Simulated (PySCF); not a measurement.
A series of derivatives of C1CC[SiH2]C1

Parent skeleton `[CH2:1]1[CH2:2][CH2:3][SiH2:4][CH2:5]1`; one hydrogen on atom 1 is replaced by X. Hydrogens on one atom are averaged.

No solvent, equivalent nuclei averaged, one conformer, non-relativistic Hamiltonian. σ from GIAO-PBE0/pcSseg-1; structure optimised with GFN2-xTB; PySCF.

Referencing at the same level of theory: $^{13}$C (σref 186.93) and $^{29}$Si (σref 349.16) and $^{1}$H (σref 31.72) against TMS.

Parent (X = H): C1 32.2, C2 32.2, C3 10.2, Si4 -33.6, C5 10.2, H(C1) 1.64, H(C2) 1.64, H(C3) 0.86, H(Si4) 4.15 ppm. Effects are Δδ = δ(X) − δ(H), positive for deshielding.

**Question.** Give Δδ (ppm) for X = nPr, CH2CN, CH2OCH3, CONH2, allyl, CHF2, OCOCH3, SO3H.

**Answer.** 
```
      X                      SMILES     C1    C2    C3   Si4    C5  H(C1)  H(C2)  H(C3)  H(Si4)
    nPr         CCC[C@H]1CC[SiH2]C1  +14.7  +8.0  -0.1  +3.4  +5.8  -0.34  -0.12  +0.09   +0.10
  CH2CN       N#CC[C@@H]1CC[SiH2]C1   +9.3  +4.2  -0.1  +3.6  +5.0  -0.04  +0.12  +0.19   +0.16
CH2OCH3         COC[C@H]1CC[SiH2]C1  +14.2  +4.4  -0.1  +0.8  +2.3  +0.03  -0.04  +0.07   +0.06
  CONH2      NC(=O)[C@H]1CC[SiH2]C1  +15.5  +2.2  -3.3  -2.6  +6.3  +0.96  +0.11  -0.05   +0.33
  allyl        C=CC[C@H]1CC[SiH2]C1  +13.2  +7.0  +0.5  +2.4  +6.8  -0.26  -0.13  +0.13   +0.07
   CHF2       FC(F)[C@H]1CC[SiH2]C1  +17.8  +0.4  -0.7  +3.6  +1.4  +0.22  -0.04  +0.15   +0.14
 OCOCH3     CC(=O)O[C@H]1CC[SiH2]C1  +47.3  +2.7  -4.2  -3.4  +5.3  +3.23  +0.20  +0.07   +0.10
   SO3H  O=S(=O)(O)[C@H]1CC[SiH2]C1  +36.6  -2.7  -2.1  -0.4  +1.6  +2.11  +0.52  +0.24   +0.26
```

**Question.** Which position responds most, and to which substituents?

**Answer.** C1: from +9.3 ppm with CH2CN to +47.3 ppm with OCOCH3.

Timing: 9 timed runs behind this (PBE0/pcSseg-1 NMR shielding; inputs of 15 to 24 atoms) needed 15 to 98 s of wall time each (median 55 s), on one thread of Arm Neoverse N1 or Arm Neoverse V2 (where recorded). Some hosts were shared, so the times are rough.
